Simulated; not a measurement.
Species: the fermium ion Fm+. Configuration: [Rn] 5f12 7s1 (the NIST ground configuration).

Calculated with a radial shooting solver on a logarithmic mesh with Libxc functionals: Dirac Kohn-Sham, PBE, spin-unpolarised, spherical densities, finite nucleus; open shells fill j = l - 1/2 first; Fermi nuclear charge, rms radius 5.89 fm (estimated from 0.836 A^(1/3) + 0.57 fm).

Energy parts (eV):
| part | energy |
|---|---|
| total | -949159.55 |
| kinetic | 1221540.07 |
| electron-nucleus | -2504743.65 |
| Hartree | 349303.21 |
| exchange-correlation | -15259.18 |

Orbitals (lengths in bohr, moments of r in powers of bohr):
| orbital | occ. | eigenvalue (eV) | <r^4> |
|---|---|---|---|
| 1s1/2 | 2 | -142143.4 | 1.242e-07 |
| 2s1/2 | 2 | -27432.05 | 0.00001609 |
| 2p1/2 | 2 | -26572.13 | 8.904e-06 |
| 2p3/2 | 4 | -20725.95 | 0.00001968 |
| 3s1/2 | 2 | -7107.177 | 0.0005712 |
| 3p1/2 | 2 | -6704.162 | 0.0004749 |
| 3p3/2 | 4 | -5327.997 | 0.0008437 |
| 3d3/2 | 4 | -4692.516 | 0.0005220 |
| 3d5/2 | 6 | -4428.071 | 0.0006114 |
| 4s1/2 | 2 | -1898.454 | 0.01112 |
| 4p1/2 | 2 | -1710.105 | 0.01105 |
| 4p3/2 | 4 | -1336.549 | 0.01838 |
| 4d3/2 | 4 | -1038.828 | 0.01836 |
| 4d5/2 | 6 | -972.4976 | 0.02098 |
| 4f5/2 | 6 | -580.1792 | 0.01953 |
| 4f7/2 | 8 | -561.7575 | 0.02081 |
| 5s1/2 | 2 | -439.9049 | 0.1815 |
| 5p1/2 | 2 | -361.9269 | 0.2092 |
| 5p3/2 | 4 | -265.2763 | 0.3532 |
| 5d3/2 | 4 | -151.0410 | 0.5457 |
| 5d5/2 | 6 | -136.7554 | 0.6369 |
| 5f5/2 | 6 | -12.6509 | 5.368 |
| 5f7/2 | 6 | -10.6952 | 6.867 |
| 6s1/2 | 2 | -66.1982 | 4.536 |
| 6p1/2 | 2 | -43.1040 | 7.449 |
| 6p3/2 | 4 | -28.4995 | 16.18 |
| 7s1/2 | 1 | -9.5564 | 288.8 |

The highest occupied level is 7s1/2 at -9.556 eV. For comparison, the ionisation energy in NIST's Atomic Spectra Database is 12.4 eV (semi-empirical). In exact Kohn-Sham theory the highest level is minus the ionisation energy, but local and semilocal functionals leave it too shallow, through self-interaction and a potential that decays too fast; potentials with the right tail come closer. The electron density at the nucleus is 1.218e+07 e/bohr^3.

Beside tabulated values, note that spin-unpolarised runs miss the spin-polarisation part of the exchange energy of open shells.

The calculation behind this took 0.31 s on one thread (processor not recorded).
